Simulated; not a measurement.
Cartesian coordinates (Å):
```xyz
7

O      0.1401     0.0391     1.3736
Si     1.3348     0.0045     0.1892
Si    -1.2691     0.0139     0.4546
H      0.9411    -1.0501    -0.7998
H      1.4477     1.3376    -0.4721
H     -1.5055    -1.3538    -0.0941
H     -1.0891     1.0088    -0.6514
```
Charge +1, spin multiplicity 2.

Method: frozen-core CCSD(T)/cc-pVTZ // B3LYP-D3(BJ)/def2-TZVP. The geometry is that of the parent before the electron was removed. Warnings of the run: other_roots.

```
Property                        Value
----------------------  -------------
HF energy               -654.79200 Ha
MP2 correlation energy    -0.45702 Ha
```

Task: Estimate the CCSD correlation energy, the (T) correction, the total energy and the T1 diagnostic.

Result: 
```
Property                        Result
-----------------------  -------------
CCSD correlation energy    -0.48733 Ha
(T) correction             -0.02052 Ha
CCSD(T) total energy     -655.29985 Ha
T1 diagnostic                    0.018
```
